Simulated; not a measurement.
Reactions of CH7BO2Si (`CB(O)[SiH2]O`).

Gas-phase electronic energies from the program, PBE0-D4/def2-TZVP geometries. CBS: MP2 limit from def2 TZ/QZ plus the TZ coupled-cluster correction, frozen cores. This one scheme is used for every species. Double bonds are as drawn, so ΔE can hold a change between cis and trans. DFT in def2-TZVPP. B3LYP here is the variant with VWN-RPA as its local correlation; programs differ in this. For Ge outer-core shells are correlated without core-valence functions, which leaves a few kJ/mol of doubt a bond. Scalar relativity is left out up to krypton. Each species was taken in one conformer, which may not be the lowest.

| reaction | CCSD(T)/CBS(def2) (kJ/mol) |
| --- | --- |
| `CB(O)[SiH2]O` + `CC(C)O[SiH]` → `CB[SiH2]O` + `CC(C)O[Si]O` | ? |
| `CB(O)[SiH2]O` + H₂ → `CB[SiH2]O` + H₂O | 132 |
| `CB(O)[SiH2]O` + `OCF` → `CB(O)OCF` + silanol | -145 |
| `CB(O)[SiH2]O` + `C=[CH][GeH2][OH]` → `O[SiH2]/C=[CH]\[GeH2][OH]` + `CBO` | -25 |
| `CB(O)[SiH2]O` + CH₃NH₂ → `CNB(C)O` + silanol | ? |
| `CB(O)[SiH2]O` + `[AlH3]` → `CB(O)[SiH2][AlH2]` + H₂O | 72 |
| `CB(O)[SiH2]O` + `NC(N)=CO` → `CB(N)[SiH2]O` + `N/C(O)=C\O` | 20 |
| `CB(O)[SiH2]O` + `C[O][ZnH]` → `O[SiH2][O][ZnH]` + `CB(C)O` | -276 |
| `CB(O)[SiH2]O` + `[SiH3]CS` → `O[SiH2]SC[SiH3]` + `CBO` | -83 |
| `CB(O)[SiH2]O` + `C#C[SiH2]F` → `CBO` + `O[SiH2]C#C[SiH2]F` | ? |

(1) Fill in the missing values. (Estimate.)

Largest T1 diagnostic: 0.017, for `C[O][ZnH]`.

## Answers

(1) The program gave: `CB(O)[SiH2]O` + `CC(C)O[SiH]` → `CB[SiH2]O` + `CC(C)O[Si]O`: -7.5 kJ/mol; `CB(O)[SiH2]O` + CH₃NH₂ → `CNB(C)O` + silanol: -126.7 kJ/mol; `CB(O)[SiH2]O` + `C#C[SiH2]F` → `CBO` + `O[SiH2]C#C[SiH2]F`: -61.3 kJ/mol.

Wall times of runs on species here (2 to 14 atoms): PBE0-D4/def2-TZVPP single point (26 runs), 0.05 to 6 s each on 2 to 4 threads, plus one NVIDIA H100 GPU for one of the runs; PBE0-D4/def2-TZVP vibrational analysis (20 runs), 0.15 s to 4.4 min each on 2 to 4 threads. They ran on various AMD EPYC, Arm Neoverse and Intel Xeon processors (where recorded). Some hosts and some GPUs were shared with other jobs. The program was a development build.
